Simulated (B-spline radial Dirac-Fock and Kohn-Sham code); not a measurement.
**Form factor and incoherent scattering function of Hs¹⁰²⁺**

System: Hs¹⁰²⁺, configuration [He] 2s2 2p2 (predicted ground configuration).

The run's input, task.json:

```json
{"items": [{
  "Z": 108,
  "q": 102,
  "cfg": [[1, 0, 2], [2, 0, 2], [2, 1, 2]],
  "A": 269,
  "rrms": 5.9666,
  "do": ["scatter"],
  "s": [0.0, 0.06, 0.07, 0.08, 0.1, 0.12, 0.14, 0.17, 0.2, 0.24, 0.29, 0.34, 0.41, 0.49, 0.59, 0.71, 0.85, 1.01, 1.21, 1.45, 1.74, 2.08, 2.49],
  "pz": [0, 0.1, 0.2, 0.3, 0.4, 0.5, 0.6, 0.8, 1.0, 1.2, 1.4, 1.6, 1.8, 2.0, 2.5, 3.0, 4.0, 5.0, 7.0, 10.0, 15.0, 20.0, 30.0, 40.0, 60.0, 100.0],
  "hv_scatter": [1000, 2000, 30000, 50000, 100000, 200000, 500000, 1000000]
}]}
```

Command: `python xray_run.py task.json out`

The computed values come from a radial atomic solver: Dirac-Fock orbitals of the configuration average with a finite nucleus. f₀ is the Fourier transform of the spherical electron density, S the Waller-Hartree incoherent function, and s = sin θ/λ.

| s (Å⁻¹) | f₀ | S |
| --- | --- | --- |
| 0 | 6.000 | 0.000 |
| 0.06 | 6.000 | 0.000 |
| 0.07 | 6.000 | 0.000 |
| 0.08 | 6.000 | 0.001 |
| 0.1 | 5.999 | 0.001 |
| 0.12 | 5.999 | 0.001 |
| 0.14 | 5.999 | 0.002 |
| 0.17 | 5.998 | 0.003 |
| 0.2 | 5.997 | 0.004 |
| 0.24 | 5.996 | 0.006 |
| 0.29 | 5.995 | 0.008 |
| 0.34 | 5.992 | 0.011 |
| 0.41 | 5.989 | 0.016 |
| 0.49 | 5.984 | 0.023 |
| 0.59 | 5.977 | 0.034 |
| 0.71 | 5.967 | 0.049 |
| 0.85 | 5.953 | 0.070 |
| 1.01 | 5.934 | 0.098 |
| 1.21 | 5.906 | 0.140 |
| 1.45 | 5.866 | 0.199 |
| 1.74 | 5.808 | 0.283 |
| 2.08 | 5.729 | 0.398 |
| 2.49 | 5.617 | 0.557 |

f₀ starts at the number of electrons, 6. The sum of ⟨r²⟩ over the electrons is 0.008840 bohr².
